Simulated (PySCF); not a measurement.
[Nd(C6H6)Cl2]+ at several levels of theory

Computed with PySCF 2.14.0 (density fitting, no spin-orbit coupling) at the geometry relaxed with PBE0:

```xyz
15
[Nd(C6H6)Cl2]+ (singlet in the valence; each metal's 4f electrons, 3 of them, lie in its core potential, out of spins and levels)
Nd    0.0000    0.0000   -0.5470
C     1.2185    0.7012    2.0837
C     0.0000    1.4008    2.0748
C    -1.2185    0.7012    2.0837
C    -1.2185   -0.7012    2.0837
C     0.0000   -1.4008    2.0748
C     1.2185   -0.7012    2.0837
H     2.1655    1.2475    2.0992
H     0.0000    2.4949    2.0938
H    -2.1655    1.2475    2.0992
H    -2.1655   -1.2475    2.0992
H     0.0000   -2.4949    2.0938
H     2.1655   -1.2475    2.0992
Cl    2.1638    0.0000   -1.7766
Cl   -2.1638    0.0000   -1.7766
```

```
level                                                           basis    state  HOMO (eV)  gap (eV)  charge on Nd1 (e)  population of f-type functions on Nd1 (polarisation alone where 4f lies in the core)  dipole about the centre of mass (D)  largest force component (eV/Å)
 PBE0  Nd lcecp-1-SVP with ECP49, C def2-SVP, H def2-SVP, Cl def2-SVP  singlet     -12.48      5.38               1.05                                                                                  0.06                                 8.20                            0.02
```

In the lcecp rows the 4f levels are missing from HOMO and gap, and the state counts the valence alone.

Charges are Mulliken's, which hang on the basis. The relaxation used the grid (50, 194), these runs (75, 302) or, all-electron (x2c bases, spin-free X2C Hamiltonian), (99, 590).

Order these levels, in the first row's basis, by the HOMO–LUMO gap they give here, smallest first.
A. BLYP
B. TPSSh
C. B3LYP
D. r2SCAN

A (3.25 eV), D (3.84 eV), B (4.41 eV), C (4.86 eV).

And their other results?


| level | state | HOMO (eV) | gap (eV) | charge on Nd1 (e) | population of f-type functions on Nd1 (polarisation alone where 4f lies in the core) | dipole about the centre of mass (D) | largest force component (eV/Å) |
| --- | --- | --- | --- | --- | --- | --- | --- |
| BLYP | singlet | -10.95 | 3.25 | 0.82 | 0.05 | 7.73 | 0.44 |
| TPSSh | singlet | -11.80 | 4.41 | 1.06 | 0.05 | 8.18 | 0.26 |
| B3LYP | singlet | -12.16 | 4.86 | 0.96 | 0.05 | 8.09 | 0.20 |
| r2SCAN | singlet | -11.55 | 3.84 | 1.05 | 0.05 | 7.99 | 0.17 |

In the first row's basis the gap widens with exact exchange: 3.2 to 3.8 eV for BLYP, r2SCAN (none); 4.4 to 5.4 eV for TPSSh, B3LYP, PBE0 (a fixed share).

A frequency check found unstable modes (1, the lowest at -33 cm⁻¹), so the relaxed geometry is a saddle point, or these are noise. An lcecp potential fixes the number of 4f electrons, so in runs with it no electron can move into or out of that shell.

Cost: 5 timed runs behind this (inputs of 15 atoms) took 27 to 96 s of wall time each (median 42 s), on 4 threads of AMD EPYC 7R43 (Zen 3). The hosts were shared with other jobs, which can slow a run.
